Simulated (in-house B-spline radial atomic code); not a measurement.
Whole-atom quantities along the 88-electron series, configuration [Rn] 5f2. Computed with a radial B-spline atomic code at the basis-set limit: non-relativistic Hartree-Fock, average of the configuration, point nuclei.

This level leaves out relativity, spin-orbit splitting included, which matters for heavy ions.

| ion | Z | E/Z² (Eh) | Σ<r²> (bohr²) | n(0)/Z³ (bohr⁻³) | Lamb diamagnetic shielding (ppm) | repulsion over attraction |
| --- | --- | --- | --- | --- | --- | --- |
| Pa3+ | 91 | -3.0197 | 55.342 | 0.7214 | 11559.2 | 0.15606 |
| U4+ | 92 | -3.0319 | 50.503 | 0.7217 | 11722.2 | 0.15525 |
| Np5+ | 93 | -3.0439 | 46.514 | 0.722 | 11884.9 | 0.15441 |

Cost: 3 timed runs behind this needed 0.1 to 0.11 s of wall time each, on one thread (processor not recorded).
